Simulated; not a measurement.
A set of 12 reactions (redistribution), with CCSD(T)/CBS values in kJ/mol:

| reaction | ΔE |
| --- | --- |
| `O[SiH](S)Cl` + `N[SiH2][O][GeH3]` → `O[SiH](Cl)[O][GeH3]` + `N[SiH2]S` | -14.6 |
| `C=C(F)[SiH2][SeH]` + `O[PH][InH2]` → `OP[SiH2][SeH]` + `C=[C](F)[InH2]` | 33.3 |
| `O[Si@@H](F)N[Si@@H](O)F` + `[SiH3][SbH][Cl]` → `O[Si@H](F)N[Si@H](O)Cl` + `[F][SbH][SiH3]` | 88.6 |
| `F[CH2][AlH][GeH3]` + `O[BH][GaH2]` → `F[CH2][AlH2]` + `O[BH][GaH][GeH3]` | -11.6 |
| `[CH3][Mg][NH2]` + `C[SiH](F)S` → `[CH3][Mg][F]` + `C[SiH](N)S` | -38.5 |
| `O[Si@@H](F)N[Si@@H](O)F` + `CN([SiH3])[SiH2]Cl` → `CN([SiH2]Cl)[SiH](O)F` + `O[SiH](F)N[SiH3]` | 10.4 |
| `C#[C][Al]([NH2])[NH2]` + `[CH3][In]([Cl])[Cl]` → `[CH3][Al]([NH2])[NH2]` + `C#[C][In]([Cl])[Cl]` | 42.4 |
| `C[O][In]([F])[F]` + `[F][GaH][CH2]S` → `C[O][In]([F])[SH]` + `F[CH2][GaH][F]` | 14.6 |
| `OBCCCl` + `B/C=[N]\[AlH][SiH3]` → `B/C=N\BO` + `[SiH3][AlH][CH2]CCl` | 57.8 |
| `N[SiH](Br)CO` + BH₃ → `N[SiH2]CO` + `BBr` | 22.6 |
| `[CH3][Ge]([CH3])([CH3])[CH3]` + `[OH][AlH][Cl]` → `[CH3][Ge]([CH3])([CH3])[Cl]` + `[CH3][AlH][OH]` | 61.4 |
| `F[CH2][AlH][GeH3]` + `CO[SiH](Cl)OC` → `C[O][AlH][CH2]F` + `CO[SiH](Cl)[GeH3]` | 0.6 |

Isolated molecules relaxed with PBE0-D4/def2-TZVP; ΔE leaves out vibrations. CCSD(T)/CBS adds triple-zeta CCSD(T) − MP2 to the extrapolated MP2 energy (def2 sets, frozen cores). This one scheme is used for every species. Double bonds are as drawn, so ΔE can hold a change between cis and trans. Functionals use def2-TZVPP. B3LYP here is the variant with VWN-RPA as its local correlation; programs differ in this. Elements past krypton have def2 core potentials. For Br, Ga, Ge, In, Mg, Sb, Se outer-core shells are correlated without core-valence functions, which leaves a few kJ/mol of doubt a bond. Scalar relativity is left out up to krypton. One conformer a species, not always the lowest. Close contacts that the SMILES don't draw, and that count in the energies: S···Ga 2.77 Å in `[F][GaH][CH2]S`; N···B 1.76 Å in `B/C=[N]\[AlH][SiH3]`; N···B 1.92 Å in `B/C=N\BO`.

(1) Give the mean, mean absolute and largest difference (level minus CCSD(T)/CBS, kJ/mol) for: PBE-D4, B3LYP-D4, ωB97X-V, ωB97M-V, B2PLYP, r2SCAN, PBE0, HF/def2-TZVPP, CCSD/def2-TZVPP, CCSD(T)/def2-TZVPP, HF/def2-QZVPP, MP2/def2-QZVPP, HF/CBS(def2), MP2/CBS(def2). (Estimate.)

The largest T1 diagnostic in the set is 0.017, for `C[O][In]([F])[F]` (customary mark 0.02).

CCSD(T)/CBS is a level of theory with its own doubt, and the functionals carry their triple-zeta basis error, so these figures describe this set and don't rank the functionals.

Answers

(1) Computed: 
| level | mean | mean absolute | largest |
| --- | --- | --- | --- |
| PBE-D4 | -3.8 | 5.3 | -13.5 |
| B3LYP-D4 | -3.1 | 4.6 | -13.1 |
| ωB97X-V | -2.2 | 2.7 | -8.1 |
| ωB97M-V | -1.6 | 2.3 | -9.1 |
| B2PLYP | -1.7 | 3.0 | -7.9 |
| r2SCAN | -0.9 | 2.9 | -5.1 |
| PBE0 | -2.4 | 3.9 | -12.0 |
| HF/def2-TZVPP | -0.7 | 7.0 | -22.3 |
| CCSD/def2-TZVPP | -0.4 | 2.2 | -8.5 |
| CCSD(T)/def2-TZVPP | -0.5 | 1.8 | -4.7 |
| HF/def2-QZVPP | -0.8 | 6.8 | -19.8 |
| MP2/def2-QZVPP | 0.9 | 2.3 | 6.1 |
| HF/CBS(def2) | -0.8 | 6.7 | -19.4 |
| MP2/CBS(def2) | 1.1 | 2.7 | 7.2 |

Wall times of runs on species here (4 to 17 atoms): PBE-D4/def2-TZVPP single point (46 runs), 0.65 to 23 s each on 2 to 4 threads, plus one NVIDIA H100 GPU for 6 of the runs; B3LYP-D4/def2-TZVPP single point (46 runs), 0.55 to 22 s each on 2 to 4 threads, plus one NVIDIA H100 GPU for 6 of the runs; B97M-V/def2-TZVPP single point (31 runs), 1.1 to 25 s each on 2 to 4 threads, plus one NVIDIA H100 GPU for 2 of the runs; MP2/def2-QZVPP single point (42 runs), 4.2 to 54 s each on 2 to 4 threads, plus one NVIDIA H100 GPU for 8 of the runs; CCSD(T)/def2-QZVPP single point (4 runs), 4.6 s to 3.2 min each on 2 to 4 threads; PBE0-D4/def2-TZVP vibrational analysis (29 runs), 3.5 s to 4 min each on 2 to 4 threads, plus one NVIDIA H100 GPU for one of the runs. They ran on various AMD EPYC, Arm Neoverse and Intel Xeon processors (where recorded). Some hosts and some GPUs were shared with other jobs. The program was a development build.
